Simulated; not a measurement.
All-electron atom: Fr II in [Rn]. Method: scalar-relativistic Kohn-Sham, PBE, spin-unpolarised, spherical densities, point nucleus; computed with a radial shooting solver on a logarithmic mesh with Libxc functionals.

Unscreened Slater integrals over Kohn-Sham orbitals (hartree).

\begin{tabular}{lr}
integral & value \\ \hline
F0(6p,6p) & 0.40316 \\
F2(6p,6p) & 0.21899 \\
F0(6p,6s) & 0.44555 \\
G1(6p,6s) & 0.27436 \\
F0(6p,5d) & 0.49686 \\
F2(6p,5d) & 0.15780 \\
G1(6p,5d) & 0.051056 \\
G3(6p,5d) & 0.046418 \\
F0(6p,5p) & 0.50810 \\
F2(6p,5p) & 0.12880 \\
G0(6p,5p) & 0.021474 \\
G2(6p,5p) & 0.029368 \\
F0(6s,6s) & 0.51120 \\
F0(6s,5d) & 0.60499 \\
G2(6s,5d) & 0.11153 \\
F0(6s,5p) & 0.62501 \\
G1(6s,5p) & 0.051158 \\
F0(5d,5d) & 0.87069 \\
F2(5d,5d) & 0.46046 \\
F4(5d,5d) & 0.31139 \\
F0(5d,5p) & 0.94946 \\
F2(5d,5p) & 0.49150 \\
G1(5d,5p) & 0.60788 \\
G3(5d,5p) & 0.38168 \\
F0(5p,5p) & 1.0596 \\
F2(5p,5p) & 0.57265 \\
\end{tabular}

Time and hardware: the run behind this took 0.22 s on one thread (processor not recorded).
